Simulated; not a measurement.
Reactions of BH₇O₃Si₂ (`OB(O[SiH3])O[SiH3]`).

Program: an electronic-structure code. Geometries: PBE0-D4/def2-TZVP. ΔE: electronic, gas phase. CBS: MP2 limit from def2 TZ/QZ plus the TZ coupled-cluster correction, frozen cores. This one scheme is used for every species. Functionals use def2-TZVPP. B3LYP here is the variant with VWN-RPA as its local correlation; programs differ in this. For Sc outer-core shells are correlated without core-valence functions, which leaves a few kJ/mol of doubt a bond. Scalar relativity is left out up to krypton. One conformer a species, not always the lowest.

```json
{"reaction": "`OB(O[SiH3])O[SiH3]` + `O[SiH3]` → `[SiH3]OB(O[SiH3])O[SiH3]` + H₂O", "r2SCAN-D4 (kcal/mol)": "-0.6", "MP2/CBS(def2) (kcal/mol)": "-1.8", "B3LYP-D4 (kcal/mol)": "-1.7", "CCSD(T)/CBS(def2) (kcal/mol)": "-1.9"}
{"reaction": "`OB(O[SiH3])O[SiH3]` + H₂S → `OB(S)O[SiH3]` + `O[SiH3]`", "r2SCAN-D4 (kcal/mol)": "17.6", "MP2/CBS(def2) (kcal/mol)": "17.2", "B3LYP-D4 (kcal/mol)": "19.0", "CCSD(T)/CBS(def2) (kcal/mol)": "18.6"}
{"reaction": "`OB(O[SiH3])O[SiH3]` → `OB(O)O[SiH3]` + `[SiH2]`", "r2SCAN-D4 (kcal/mol)": "81.8", "MP2/CBS(def2) (kcal/mol)": "82.7", "B3LYP-D4 (kcal/mol)": "77.1", "CCSD(T)/CBS(def2) (kcal/mol)": "77.7"}
{"reaction": "`OB(O[SiH3])O[SiH3]` + `CNB[SiH3]` → `[SiH3]BN[SiH3]` + `COB(O)O[SiH3]`", "r2SCAN-D4 (kcal/mol)": "22.5", "MP2/CBS(def2) (kcal/mol)": "23.7", "B3LYP-D4 (kcal/mol)": "22.5", "CCSD(T)/CBS(def2) (kcal/mol)": "22.9"}
{"reaction": "`OB(O[SiH3])O[SiH3]` + HCl → `[SiH3]OB(Cl)O[SiH3]` + H₂O", "r2SCAN-D4 (kcal/mol)": "9.7", "MP2/CBS(def2) (kcal/mol)": "7.7", "B3LYP-D4 (kcal/mol)": "10.2", "CCSD(T)/CBS(def2) (kcal/mol)": "9.2"}
{"reaction": "`OB(O[SiH3])O[SiH3]` + `[NH2][Sc]([OH])[Cl]` → `[NH2][Sc]([Cl])[O][SiH3]` + `OB(O)O[SiH3]`", "r2SCAN-D4 (kcal/mol)": "-5.0", "MP2/CBS(def2) (kcal/mol)": "-5.2", "B3LYP-D4 (kcal/mol)": "-4.5", "CCSD(T)/CBS(def2) (kcal/mol)": "-5.3"}
{"reaction": "`OB(O[SiH3])O[SiH3]` + `C[SiH2]BO` → `C[SiH2]BO[SiH3]` + `OB(O)O[SiH3]`", "r2SCAN-D4 (kcal/mol)": "2.6", "MP2/CBS(def2) (kcal/mol)": "2.3", "B3LYP-D4 (kcal/mol)": "2.6", "CCSD(T)/CBS(def2) (kcal/mol)": "2.4"}
{"reaction": "`OB(O[SiH3])O[SiH3]` + `F[SiH2][SiH3]` → `OB(F)O[SiH3]` + `[SiH3]O[SiH2][SiH3]`", "r2SCAN-D4 (kcal/mol)": "2.6", "MP2/CBS(def2) (kcal/mol)": "3.0", "B3LYP-D4 (kcal/mol)": "2.5", "CCSD(T)/CBS(def2) (kcal/mol)": "3.0"}
```

Largest T1 diagnostic: 0.015, for `[NH2][Sc]([OH])[Cl]`.

Wall times of runs on species here (2 to 16 atoms): PBE0-D4/def2-TZVPP single point (20 runs), 0.2 to 6 s each on 2 to 4 threads, plus one NVIDIA H100 GPU for 2 of the runs; r2SCAN-D4/def2-TZVPP single point (20 runs), 0.45 to 11 s each on 2 to 4 threads, plus one NVIDIA H100 GPU for 2 of the runs; PBE0-D4/def2-TZVP relaxation (20 runs), 0.6 s to 3.1 min each on 2 to 4 threads, plus one NVIDIA H100 GPU for 2 of the runs; PBE0-D4/def2-TZVP vibrational analysis (17 runs), 0.8 s to 5 min each on 2 to 4 threads, plus one NVIDIA H100 GPU for one of the runs. They ran on various AMD EPYC and Arm Neoverse processors (where recorded). Some hosts and some GPUs were shared, so the times are rough. The program was a development build.
